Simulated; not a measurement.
Two isomers of CH5BOSSi: A = `O=CSB[SiH3]`, B = `SB1OC[SiH2]1`.

Isolated molecules relaxed with PBE0-D4/def2-TZVP; ΔE leaves out vibrations. CCSD(T)/CBS is the MP2 limit (def2-TZVPP, def2-QZVPP) plus CCSD(T) − MP2 in def2-TZVPP, frozen cores. DFT in def2-TZVPP. B3LYP here is the variant with VWN-RPA as its local correlation; programs differ in this. One conformer a species, not always the lowest.

Question: Which isomer does CCSD(T)/CBS put lower? Give the gap. (An estimate is asked.)

Answer: the program gave: B, by 27.8 kcal/mol.

Question: Give E(B) − E(A) in kcal/mol with r2SCAN-D4, MP2/def2-TZVPP, CCSD(T)/def2-TZVPP, CCSD/def2-TZVPP, B3LYP, ωB97M-V, B3LYP-D4. (Best estimate.)

Answer: The calculation gave: r2SCAN-D4 -25.4, MP2/def2-TZVPP -28.7, CCSD(T)/def2-TZVPP -27.2, CCSD/def2-TZVPP -27.9, B3LYP -23.8, ωB97M-V -28.6, B3LYP-D4 -23.9. None reverses the order clearly.

Largest T1 diagnostic: 0.017.

In def2-TZVPP, CCSD(T) changes the Hartree–Fock value by −3.6 kcal/mol (the triples alone add +0.7 kcal/mol) and MP2 changes it by −5.1 kcal/mol. From PBE to PBE0 (25 % exact exchange), in def2-TZVPP and without D4, E(B) − E(A) moves by −3.3 kcal/mol.

Wall-clock times of runs on species here (10 atoms): PBE0-D4/def2-TZVPP single point (2 runs), 1.6 to 3.1 s each; CCSD(T)/def2-TZVPP single point (2 runs), 41 s to 1.9 min each. They ran on 4 threads of AMD EPYC 9R45 or Arm Neoverse V1. The hosts were shared, so the times are rough. The program was a development build.
